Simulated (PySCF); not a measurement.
This PySCF input asks for the NMR shieldings of `C/C(C=O)=C(/C=O)C[SiH2]Cl`, C₆H₉ClO₂Si; the geometry comes from GFN2-xTB.

```python
import basis_set_exchange as bse
import numpy as np
from pyscf import gto, dft
from pyscf.prop import nmr

atoms = """
C    -1.861295   -1.172700   -0.567571
C    -1.326043    0.149346   -0.117313
C    -2.240410    1.285087   -0.295399
O    -3.368515    1.187033   -0.711596
C    -0.071638    0.288327    0.392292
C     0.493704    1.551874    0.848829
O     1.691403    1.737707    0.882936
C     0.912781   -0.814911    0.476294
Si    2.649148   -0.246593   -0.150815
Cl    3.351878   -1.981003   -0.986601
H    -1.799409   -1.912748    0.228306
H    -2.900083   -1.051644   -0.866000
H    -1.297914   -1.546206   -1.422621
H    -1.832415    2.273598   -0.022736
H    -0.189190    2.338782    1.196582
H     1.045474   -1.089478    1.525071
H     0.570860   -1.700392   -0.051293
H     2.564559    0.672639   -1.277538
H     3.597301    0.040535    0.911710
"""
names = dict.fromkeys(["C", "O", "Si", "Cl", "H"], "pcSseg-1")
basis = {el: gto.basis.parse(bse.get_basis(n, elements=[el], fmt="nwchem")) for el, n in names.items()}
mol = gto.M(atom=atoms, basis=basis, charge=0, verbose=0)
mf = dft.RKS(mol, xc="PBE0")
mf.grids.level = 2
mf.grids.alignment = dft.numint.BLKSIZE   # the property module wants whole blocks of grid points
mf.conv_tol = 1e-9
mf.kernel()

calc = nmr.RKS(mf)   # GIAO
C = mf.mo_coeff
Co = C[:, mf.mo_occ > 0]
resp = mf.gen_response(singlet=True, hermi=2)
def vind(x):   # induced exchange potential for any number of trial vectors
    d = np.einsum("pi,xij,qj->xpq", C, 2 * x.reshape(-1, C.shape[1], Co.shape[1]), Co, optimize=True)
    return np.einsum("xpq,pi,qj->xij", resp(d - d.transpose(0, 2, 1)), C, Co, optimize=True).ravel()
mo1, _ = nmr.rhf.solve_mo1(calc, with_cphf=vind)
sigma = calc.kernel(mo1)
for i, s in enumerate(sigma):   # ppm
    w = np.linalg.eigvalsh((s + s.T) / 2)
    print("%2d %-2s iso %8.1f  s11 %8.1f  s22 %8.1f  s33 %8.1f" % (i, mol.atom_pure_symbol(i), w.mean(), *w))
```

Q: What does it print?

A: 
```
 0 C  iso    173.5  s11    159.6  s22    178.8  s33    182.1
 1 C  iso     32.8  s11    -64.0  s22     20.8  s33    141.6
 2 C  iso     -4.3  s11    -93.2  s22    -24.4  s33    104.6
 3 O  iso   -388.4  s11  -1128.4  s22   -428.1  s33    391.4
 4 C  iso     26.2  s11    -69.0  s22     13.5  s33    134.1
 5 C  iso    -15.7  s11    -98.0  s22    -58.2  s33    109.1
 6 O  iso   -312.3  s11   -901.4  s22   -391.7  s33    356.1
 7 C  iso    157.7  s11    131.8  s22    158.6  s33    182.7
 8 Si iso    387.8  s11    371.6  s22    380.2  s33    411.6
 9 Cl iso    911.7  s11    819.1  s22    934.8  s33    981.2
10 H  iso     30.0  s11     25.4  s22     29.5  s33     35.3
11 H  iso     28.4  s11     22.7  s22     26.8  s33     35.6
12 H  iso     30.0  s11     24.7  s22     29.8  s33     35.5
13 H  iso     20.9  s11     18.0  s22     21.2  s33     23.4
14 H  iso     21.0  s11     17.9  s22     21.6  s33     23.4
15 H  iso     29.3  s11     25.7  s22     28.1  s33     34.2
16 H  iso     29.6  s11     23.9  s22     31.2  s33     33.8
17 H  iso     26.7  s11     22.3  s22     26.7  s33     31.0
18 H  iso     26.0  s11     21.1  s22     25.4  s33     31.6
```

These numbers come from an equivalent density-fitted implementation of the same equations, which agrees with the script to about 0.01 ppm for H and up to a few tenths of a ppm for heavy atoms, so last digits may differ.

Q: Turn these shieldings into chemical shifts. Scale: $^{13}$C (σ = 186.93 ppm), $^{29}$Si (σ = 349.16 ppm), $^{1}$H (σ = 31.72 ppm) vs TMS; H2O for $^{17}$O (σ = 336.08 ppm); $^{35}$Cl (σ = 949.78 ppm) vs HCl (reference shieldings calculated alike).

A: Averaging equivalent atoms: C 5: 202.6; C 2: 191.3; C 4: 160.7; C 1: 154.1; C 7: 29.2; C 0: 13.4; O 3: 724.4; O 6: 648.4; Si 8: -38.7; Cl 9: 38; H 13: 10.84; H 14: 10.75; H 17/18: 5.35; H 10/11/12: 2.25; H 15/16: 2.23 ppm. Unscaled 17O shifts of doubly bonded oxygen tend to come out too high, by tens of ppm or more. Experimental scales use liquid or dissolved standards, which lie at an offset from isolated H2O (liquid H2O: subtract about 36 ppm).

Size and cost of the density-fitted run: 229 basis functions, 3.2 min wall time on 1 thread of an Intel Xeon, shared host; peak memory 1.1 GiB.
